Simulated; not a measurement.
Reactions of CH5BOS (`COBS`).

Program: an electronic-structure code. Geometries: PBE0-D4/def2-TZVP. ΔE: electronic, gas phase. CCSD(T)/CBS adds triple-zeta CCSD(T) − MP2 to the extrapolated MP2 energy (def2 sets, frozen cores). This one scheme is used for every species. DFT in def2-TZVPP. Open shells (•) are unrestricted, without spin–orbit coupling. Each species was taken in one conformer, which may not be the lowest.

```
                                     reaction  CCSD(T)/CBS(def2) (eV)
                 `COBS` → `[BH]OC`• + `[SH]`•                    4.80
              `COBS` + CH₃SH → `CSBS` + CH₃OH                    0.46
           `COBS` → `[CH2]` (triplet) + `OBS`                    3.99
                 `COBS` + NH₃ → `NBS` + CH₃OH                       ?
                  `COBS` + H₂O → `COBO` + H₂S                   -0.60
                            `COBS` → `CB(O)S`                       ?
`COBS` + `C[SiH2]BCl` → `C[SiH2]BS` + `COBCl`                   -0.31
   `COBS` + `O[SiH2]F` → `F[SiH2]OBS` + CH₃OH                       ?
          `COBS` + `[CH3]`• → `CO[B]S`• + CH₄                   -0.12
                 `COBS` + HCl → `COBCl` + H₂S                   -0.21
```

Problem. Fill in the missing values. (Best estimate.)

Solution. Computed: `COBS` + NH₃ → `NBS` + CH₃OH: +0.16 eV; `COBS` → `CB(O)S`: -1.03 eV; `COBS` + `O[SiH2]F` → `F[SiH2]OBS` + CH₃OH: +0.12 eV.

Largest T1 diagnostic: 0.015, for `[BH]OC`•.

Wall-clock times of runs on species here (2 to 11 atoms): PBE0-D4/def2-TZVPP single point (23 runs), 0.2 to 5.5 s each; PBE0-D4/def2-TZVP vibrational analysis (21 runs), 0.8 s to 3.9 min each. They ran on 2 to 4 threads of various AMD EPYC, Arm Neoverse and Intel Xeon processors (where recorded). Some hosts were shared with other jobs. The program was a development build.
